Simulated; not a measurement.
Reactions of C$_{2}$H$_{7}$NOSi, SMILES `C[SiH2]C(N)=O`.

Program: an electronic-structure code. Geometries: PBE0-D4/def2-TZVP. ΔE: electronic, gas phase. CCSD(T)/CBS is the MP2 limit (def2-TZVPP, def2-QZVPP) plus CCSD(T) − MP2 in def2-TZVPP, frozen cores. This one scheme is used for every species. DFT in def2-TZVPP. Elements past krypton have def2 core potentials. For In outer-core shells are correlated without core-valence functions, which leaves a few kJ/mol of doubt a bond. One conformer a species, not always the lowest.

```json
{"reaction": "`C[SiH2]C(N)=O` + acetic acid → `C[SiH2]OC(C)=O` + `NC=O`", "B2PLYP (kcal/mol)": "-24.2", "CCSD/CBS(def2) (kcal/mol)": "-24.6", "ωB97M-V (kcal/mol)": "-23.5", "PBE-D4 (kcal/mol)": "-19.8", "CCSD(T)/CBS(def2) (kcal/mol)": "-23.9"}
{"reaction": "`C[SiH2]C(N)=O` + `C[O][InH][O]C` → `C[O][In]([CH3])[O]C` + `NC(=O)[SiH3]`", "B2PLYP (kcal/mol)": "3.9", "CCSD/CBS(def2) (kcal/mol)": "3.8", "ωB97M-V (kcal/mol)": "5.4", "PBE-D4 (kcal/mol)": "4.6", "CCSD(T)/CBS(def2) (kcal/mol)": "3.5"}
{"reaction": "`C[SiH2]C(N)=O` + phenol → anisole + `NC(=O)[SiH3]`", "B2PLYP (kcal/mol)": "21.0", "CCSD/CBS(def2) (kcal/mol)": "22.0", "ωB97M-V (kcal/mol)": "22.1", "PBE-D4 (kcal/mol)": "21.5", "CCSD(T)/CBS(def2) (kcal/mol)": "21.9"}
{"reaction": "`C[SiH2]C(N)=O` + `CCCC` → `CCCCC(N)=O` + `C[SiH3]`", "B2PLYP (kcal/mol)": "1.3", "CCSD/CBS(def2) (kcal/mol)": "0.4", "ωB97M-V (kcal/mol)": "0.7", "PBE-D4 (kcal/mol)": "2.7", "CCSD(T)/CBS(def2) (kcal/mol)": "0.8"}
{"reaction": "`C[SiH2]C(N)=O` + `O[SiH](F)S` → `NC(=O)[SiH2]F` + `C[SiH](O)S`", "B2PLYP (kcal/mol)": "2.4", "CCSD/CBS(def2) (kcal/mol)": "2.7", "ωB97M-V (kcal/mol)": "2.7", "PBE-D4 (kcal/mol)": "2.5", "CCSD(T)/CBS(def2) (kcal/mol)": "2.7"}
{"reaction": "`C[SiH2]C(N)=O` + `OC[SiH](O)F` → `C[SiH2][SiH](O)F` + `NC(=O)CO`", "B2PLYP (kcal/mol)": "-0.6", "CCSD/CBS(def2) (kcal/mol)": "-1.2", "ωB97M-V (kcal/mol)": "0.1", "PBE-D4 (kcal/mol)": "-2.2", "CCSD(T)/CBS(def2) (kcal/mol)": "-0.8"}
{"reaction": "`C[SiH2]C(N)=O` + `C[NH][AlH2]` → `C[SiH2][N](C)[AlH2]` + `NC=O`", "B2PLYP (kcal/mol)": "-15.0", "CCSD/CBS(def2) (kcal/mol)": "-16.0", "ωB97M-V (kcal/mol)": "-15.4", "PBE-D4 (kcal/mol)": "-13.0", "CCSD(T)/CBS(def2) (kcal/mol)": "-15.8"}
{"reaction": "`C[SiH2]C(N)=O` + NH₃ → `C[SiH2]N` + `NC=O`", "B2PLYP (kcal/mol)": "-14.6", "CCSD/CBS(def2) (kcal/mol)": "-14.4", "ωB97M-V (kcal/mol)": "-13.8", "PBE-D4 (kcal/mol)": "-11.2", "CCSD(T)/CBS(def2) (kcal/mol)": "-13.4"}
{"reaction": "`C[SiH2]C(N)=O` + `F[SiH](F)F` → `C[SiH2][Si](F)(F)F` + `NC=O`", "B2PLYP (kcal/mol)": "-0.7", "CCSD/CBS(def2) (kcal/mol)": "-0.7", "ωB97M-V (kcal/mol)": "-0.4", "PBE-D4 (kcal/mol)": "-3.9", "CCSD(T)/CBS(def2) (kcal/mol)": "-0.4"}
{"reaction": "`C[SiH2]C(N)=O` + `N[SiH](O)S` → `C[SiH2][SiH](N)O` + `NC(=O)S`", "B2PLYP (kcal/mol)": "22.1", "CCSD/CBS(def2) (kcal/mol)": "23.0", "ωB97M-V (kcal/mol)": "23.3", "PBE-D4 (kcal/mol)": "18.4", "CCSD(T)/CBS(def2) (kcal/mol)": "22.7"}
```

Largest T1 diagnostic: 0.017, for `C[O][InH][O]C`.

Wall times of runs on species here (4 to 18 atoms): PBE-D4/def2-TZVPP single point (27 runs), 0.35 to 9 s each on 2 to 4 threads, plus one NVIDIA H100 GPU for 5 of the runs; B97M-V/def2-TZVPP single point (23 runs), 0.85 to 17 s each on 2 to 4 threads, plus one NVIDIA H100 GPU for 4 of the runs; CCSD(T)/def2-QZVPP single point, 10 s on 2 threads; MP2/def2-QZVPP single point (24 runs), 3.5 to 42 s each on 2 to 4 threads, plus one NVIDIA H100 GPU for 6 of the runs; PBE0-D4/def2-TZVP relaxation (27 runs), 1.9 s to 2.6 min each on 2 to 4 threads, plus one NVIDIA H100 GPU for 5 of the runs; PBE0-D4/def2-TZVP vibrational analysis (22 runs), 7 s to 5.5 min each on 2 to 4 threads, plus one NVIDIA H100 GPU for 3 of the runs. They ran on various AMD EPYC and Arm Neoverse processors (where recorded). Some hosts and some GPUs were shared, so the times are rough. The program was a development build.
